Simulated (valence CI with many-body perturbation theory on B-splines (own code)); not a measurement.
# Basis-set convergence for Cm LXXXII

Computed by configuration interaction combined with many-body perturbation theory (CI+MBPT): five valence electrons over a frozen Dirac-Fock core [Ne], radial functions for each j: 9 s, 9 p, 8 d, 6 f, 3 g, 1 h, with the one-electron correlation potential Σ1, the two-electron term Σ2, the three-electron term Σ3, Breit, model QED; selected CI, second order for the rest, scaled by the run's own slope (own B-spline code, finite nucleus).

No measured spectrum was set against this ion. As an estimate, large intervals hold to a few tenths of a per cent, small ones and those within an open d or f shell to about a per cent. Among the levels kept, up to 1200 cm⁻¹ of a level comes from second order outside the variational space, and about a tenth of that is noise between levels of different J, which matters for small intervals.

The reference run has the lowest level (3s^2 3p1/2^2 3p3/2) J=3/2 and an ionisation energy of 11272.3 eV. Its largest variational space holds 20000 state functions.

Levels are named by their leading jj configuration (3d3/2^4 stands for four electrons in 3d with j = 3/2), which in mixed levels can hold well under half, so a name can repeat and another be missing. Letters in brackets count levels of one name in rising energy.

Changed runs:
A. basis 6 s, 6 p, 5 d, 3 f, 1 g
B. basis 5 s, 5 p, 4 d, 2 f

Excitation energies of the reference run in cm⁻¹, and shifts in cm⁻¹:

| Level | Reference | A | B |
| --- | --- | --- | --- |
| (3s^2 3p1/2^2 3d3/2) J=3/2 | 2599310 | +270 | +701 |
| (3s^2 3p1/2^2 3d5/2) J=5/2 | 4935470 | +414 | +1078 |
| (3s^2 3p1/2 3p3/2^2) J=3/2 | 10240700 | -123 | -493 |
| (3s^2 3p1/2 3p3/2^2) J=5/2 | 10361300 | +53 | +72 |
| (3s^2 3p1/2 3p3/2^2) J=1/2 | 10539500 | +26 | +171 |
| (3s 3p1/2^2 3p3/2^2) J=5/2 | 12427200 | -189 | -600 |
| (3s^2 3p1/2 3p3/2 3d3/2) J=3/2 [a] | 12681700 | -62 | -349 |
| (3s 3p1/2^2 3p3/2^2) J=1/2 | 12760100 | -98 | -216 |
| (3s^2 3p1/2 3p3/2 3d3/2) J=5/2 [a] | 12794500 | +152 | +143 |
| (3s^2 3p1/2 3p3/2 3d3/2) J=1/2 [a] | 12846000 | +32 | -84 |
| (3s^2 3p1/2 3p3/2 3d3/2) J=3/2 [b] | 12865500 | +100 | +122 |
| (3s^2 3p1/2 3p3/2 3d3/2) J=7/2 | 12923500 | +396 | +1014 |
| Ionisation energy (eV) | 11272.3 | -0.038 | -0.16 |

Time and hardware: 3 timed runs behind this took 15 to 29 s of wall time each, on one thread of Arm Neoverse V2. The hosts were shared with other jobs.
